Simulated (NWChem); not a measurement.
# C$_{4}$H$_{4}$O$_{2}$; SMILES C=C=C1OCO1

```xyz
10

C      0.0000     0.0000     2.6489
C      0.0000     0.0000     1.3400
C      0.0000     0.0000     0.0379
O      0.0000     1.0292    -0.8972
C      0.0000     0.0000    -1.8953
O      0.0000    -1.0292    -0.8972
H      0.9236     0.0000     3.2314
H     -0.9236     0.0000     3.2314
H     -0.9092     0.0000    -2.5070
H      0.9092     0.0000    -2.5070
```
Atoms are numbered in this order, from 1.

All runs: NWChem. Pople sets run with spherical d functions. Structure relaxed at the B3LYP/6-31G* (spherical d) level. B3LYP is NWChem's, with the RPA form of VWN correlation. Level: B3LYP/6-31G* with SMD (1 M gas to 1 M solution), gas-phase geometry.

Task: Predict the results for solvent acetonitrile. Quantities: solvation free energy (kcal/mol); cavity-dispersion-structure term (kcal/mol); dipole in solution (D).

Result: 
* **solvation free energy (kcal/mol)**: -4.4
* **cavity-dispersion-structure term (kcal/mol)**: 0.4
* **dipole in solution (D)**: 1.03
